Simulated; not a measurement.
Fractional charge and spin in the 6p shell of berkelium: the spin-up occupation runs from 2 to 3 and the spin-down occupation from 2 to 3; the fullest corner is Bk3+, [Hg] 5f(up 4, down 4) 6p(up 3, down 3). Method: scalar-relativistic Kohn-Sham, r2SCAN, spin-polarised, spherical densities, finite nucleus; meta-GGA in the generalised Kohn-Sham scheme; Fermi nuclear charge, rms radius of each element as measured or else 0.836 A^(1/3) + 0.57 fm; computed with a radial shooting solver on a logarithmic mesh with Libxc functionals. Energy (eV) minus the two flat planes that join the four corners (they meet along the diagonal where the two added fractions sum to one electron); zero is where a piecewise linear energy would lie.

| down \ up | 2 | 2.25 | 2.5 | 2.75 | 3 |
|---|---|---|---|---|---|
| 2 | 0.000 | -1.184 | -1.577 | -1.182 | 0.000 |
| 2.25 | -1.184 | -1.494 | -1.021 | 0.233 | -1.134 |
| 2.5 | -1.577 | -1.021 | 0.311 | -0.984 | -1.509 |
| 2.75 | -1.182 | 0.233 | -0.984 | -1.437 | -1.130 |
| 3 | 0.000 | -1.134 | -1.509 | -1.130 | 0.000 |

Corners above the fullest one (they belong to Bk4+ and the next ion): (up 3, down 2) 57.276 eV, (up 2, down 3) 57.276 eV, (up 2, down 2) 128.15 eV. With half an added electron in each spin the energy lies 0.311 eV from the planes, and with half an added electron in spin up alone -1.577 eV. The planes are only a guide here: the flat-plane condition holds for ground states with one frontier orbital, while this shell lies below other occupied shells, so the corners above the fullest one are inner-hole states and not the ground states of those ions.

Cost: 15 timed runs behind this took 0.39 to 0.43 s of wall time each (median 0.41 s), on one thread (processor not recorded).
